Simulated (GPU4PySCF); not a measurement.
Si(Me)(OEt)3 (C7H18O3Si), SMILES CCO[Si](C)(OCC)OCC. The structure is a stationary point at PBE-D3(BJ)/def2-TZVP. The isomer is the one that the SMILES or the coordinates give; other isomers of the formula were not compared. One conformer was computed; it need not be the lowest.

Problem. Give the equilibrium geometry at PBE-D3(BJ)/def2-TZVP (GPU4PySCF confirms it by a frequency run) as a Z-matrix. (Estimate from the structure and the level; the computed values follow.)

Solution. Several could match; the one computed here: 
```
Si
O 1 1.6487
C 2 1.4351 1 122.51
H 3 1.1033 2 109.15 1 69.81
H 3 1.1050 4 107.39 2 119.10
C 3 1.5164 4 110.73 5 120.76
H 6 1.0989 3 110.53 4 60.92
H 6 1.0992 7 108.25 3 -121.44
H 6 1.1000 7 108.46 8 -117.47
O 1 1.6493 2 107.80 3 -54.94
C 10 1.4319 1 124.37 2 165.61
H 11 1.1033 10 109.73 1 -46.95
H 11 1.1058 12 107.64 10 -119.09
C 11 1.5168 12 110.67 13 -120.41
H 14 1.0990 11 110.64 12 -179.95
H 14 1.0990 15 108.31 11 -121.26
H 14 1.1000 15 108.49 16 -117.55
O 1 1.6609 2 111.93 3 60.11
C 18 1.4306 1 122.89 2 62.57
H 19 1.1055 18 110.07 1 -46.84
H 19 1.1055 20 107.34 18 -119.32
C 19 1.5170 20 110.30 21 -120.05
H 22 1.0990 19 110.58 20 -60.53
H 22 1.0990 23 108.25 19 121.19
H 22 1.0999 23 108.50 24 117.53
C 1 1.8604 2 106.43 3 -177.30
H 26 1.0987 1 110.51 2 58.33
H 26 1.0995 27 107.90 1 121.84
H 26 1.0997 27 108.28 28 116.66
```
